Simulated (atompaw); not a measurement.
**tantalum: PAW (atompaw) pseudisation with PBEsol, scalar-relativistic reference atom.**

* Element: Ta
* Generator: atompaw 4.2.0.5
* Type: PAW
* Functional: PBEsol
* Relativity: scalar-relativistic
* Frozen core: [Kr] 4d10 4f14
* Valence charge: 13
* Reference configuration: 5s2 5p6 5d3 6s2 6p0
* Partial waves: 5s (bound): rc 2.05 bohr; 6s (bound): rc 2.45 bohr; 5p (bound): rc 2.10 bohr; 6p (bound, empty): rc 2.20 bohr; 5d (bound): rc 2.45 bohr; 5d channel at 3.15 Ry: rc 2.45 bohr; 5f channel at 0.2 Ry: rc 2.45 bohr
* Local potential: troulliermartins scheme with l = 4 at 0 Ry, radius 2.15 bohr
* Core correction: smooth core density matched at 2.20 bohr
* Augmentation charge: sinc compensation charge, radius 2.45 bohr; PAW radius 2.45 bohr; waves and projectors: custom polynom2 7 10 vanderbiltortho

All-electron outer shells of the reference configuration (PBEsol, scalar-relativistic, ld1.x):

| shell | level (eV) | outermost node (bohr) | outermost maximum (bohr) |
| --- | --- | --- | --- |
| 4d | -222.03 | 0.22 | 0.46 |
| 5s | -73.03 | 0.54 | 0.98 |
| 5p | -39.42 | 0.58 | 1.13 |
| 4f | -24.73 | – | 0.44 |
| 6s | -5.47 | 1.32 | 2.78 |
| 5d | -3.62 | 0.65 | 1.58 |
| 6p | -1.36 | 1.59 | 3.85 |

**Question.** Does the generator finish with these settings?

**Answer.** Yes, a potential is produced.

**Question.** Estimate the cutoffs (Ry, on a coarse ladder) from which the occupation-weighted sum of valence levels, in a spherical-Bessel basis at the reference potential, stays within 10 and 1 mRy of its value at 400 Ry.

**Answer.** 21 Ry and 55 Ry.

**Question.** What does a ghost test show?

**Answer.** No extra level below or beside the all-electron valence levels (s, p, d, f tested). The logarithmic derivative shows an extra or strongly shifted pseudo pole above the reference energy (f near 0.80 Ry).

**Question.** Is the overlap operator S = 1 + Σ q|β⟩⟨β| positive definite (Bessel basis up to 400 Ry)?

**Answer.** Yes: its lowest eigenvalue is 0.39 (s channel).

**Question.** Which valence shell sets the plane-wave cutoff?

**Answer.** 5d: its level needs 35 Ry to come within 1 mRy, against 21 Ry for 5p.

The atompaw run behind this took 33 s on one thread (processor not recorded).
